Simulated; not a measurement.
An input meant for the cluster C₂₂⁻ (charge -1, doublet).

```yaml
crystal:
  periodic: [false, false, false]
  atoms:
    - {symbol: C, position_ang: [-2.830886, 1.474133, 0.207819]}
    - {symbol: C, position_ang: [1.431444, 2.506864, 0.077622]}
    - {symbol: C, position_ang: [2.829387, 2.261112, 0.302931]}
    - {symbol: C, position_ang: [-0.818742, 3.274542, 0.296614]}
    - {symbol: C, position_ang: [0.786987, 1.287802, -0.456079]}
    - {symbol: C, position_ang: [0.873084, -1.137723, -0.735374]}
    - {symbol: C, position_ang: [-3.484999, -1.077608, 0.350724]}
    - {symbol: C, position_ang: [-0.662999, -2.687526, 0.068794]}
    - {symbol: C, position_ang: [3.356445, 1.105802, 0.334157]}
    - {symbol: C, position_ang: [-2.706508, 0.086299, 0.037197]}
    - {symbol: C, position_ang: [-1.581271, 2.145169, -0.003580]}
    - {symbol: C, position_ang: [-1.950518, -3.175010, 0.431057]}
    - {symbol: C, position_ang: [-0.630555, 1.126475, -0.465964]}
    - {symbol: C, position_ang: [-2.871539, -2.226342, 0.350840]}
    - {symbol: C, position_ang: [0.441524, 3.481998, 0.311114]}
    - {symbol: C, position_ang: [2.873280, -1.564557, 0.264875]}
    - {symbol: C, position_ang: [1.687526, -2.227937, -0.146003]}
    - {symbol: C, position_ang: [1.526791, 0.095433, -0.597449]}
    - {symbol: C, position_ang: [2.849979, -0.173685, -0.014510]}
    - {symbol: C, position_ang: [0.686173, -3.128960, 0.271338]}
    - {symbol: C, position_ang: [-0.510368, -1.306984, -0.470015]}
    - {symbol: C, position_ang: [-1.294225, -0.139317, -0.416127]}
basis:
  gaussian: {orbitals: x2c-TZVPPall, fitting: {mean_field: def2-universal-jkfit}}
total_charge: -1
magnetization: {spin_polarized: true, initial_magnetization: 2}
hamiltonian: {xc: {name: HF}}
scf: {lower_state_search: full}
```

```sh
$ dft run in.yaml --threads 2 --pin off --events-out ev --progress --plain --max-ram 32768MiB --backend cuda --devices 0, --max-vram 18GiB
```

Output, abridged:

```
Error: a molecule whose nuclei and cores have a total charge of 132 cannot have a net charge of -1 together with 2 unpaired electrons
```

Q: What is wrong with this run?

A: The number of unpaired electrons doesn't fit the electron count. The program refused the input.

Timing: the calculation behind this (22 atoms in its input) lasted 0.1 s of wall time on one NVIDIA H100 GPU, with 2 threads of AMD EPYC 7R13. The host and GPU were shared, and the program was a development build.
